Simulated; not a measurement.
Gas-phase electronic energies from the program, PBE0-D4/def2-TZVP geometries. CCSD(T)/CBS adds triple-zeta CCSD(T) − MP2 to the extrapolated MP2 energy (def2 sets, frozen cores). DFT in def2-TZVPP. B3LYP here is the variant with VWN-RPA as its local correlation; programs differ in this. For As outer-core shells are correlated without core-valence functions, which leaves a few kJ/mol of doubt a bond. Scalar relativity is left out up to krypton. Each species was taken in one conformer, which may not be the lowest.

Consider the substitution at a C–Si bond: `C[SiH](O)O[SiH](O)O` + `[SiH3]C[AsH2]` → `C[AsH]C[SiH3]` + `O[SiH2]O[SiH](O)O`.

```
             level  ΔE (kJ/mol)  difference from CCSD(T)/CBS
            PBE-D4         44.4                          3.8
         r2SCAN-D4         46.9                          6.3
          B3LYP-D4         43.0                          2.4
           ωB97M-V         45.2                          4.6
            B2PLYP         40.3                         -0.3
               PBE         43.7                          3.1
            r2SCAN         46.6                          6.0
              PBE0         44.5                          3.9
    MP2/def2-TZVPP         36.1                         -4.5
SCS-MP2/def2-TZVPP         34.6                         -6.0
CCSD(T)/def2-TZVPP         39.1                         -1.5
     HF/def2-QZVPP         39.4                         -1.2
    MP2/def2-QZVPP         36.9                         -3.7
SCS-MP2/def2-QZVPP         35.4                         -5.2
      HF/CBS(def2)         39.4                         -1.2
    CCSD/CBS(def2)         41.1                          0.5
       CCSD(T)/CBS         40.6                            0
```

Largest T1 diagnostic among the species: 0.012.

CCSD(T)/CBS has its own doubt, a few kJ/mol and more with outer-core shells, so smaller differences from it don't rank the levels.

Wall-clock times of runs on species here (10 to 15 atoms): PBE-D4/def2-TZVPP single point (4 runs), 2.4 to 16 s each on 2 to 4 threads, plus one NVIDIA H100 GPU for 2 of the runs; PBE0-D4/def2-TZVP vibrational analysis (2 runs), 3.5 to 3.7 min each on 2 to 4 threads. They ran on various AMD EPYC and Arm Neoverse processors. The hosts and some GPUs were shared with other jobs. The program was a development build.
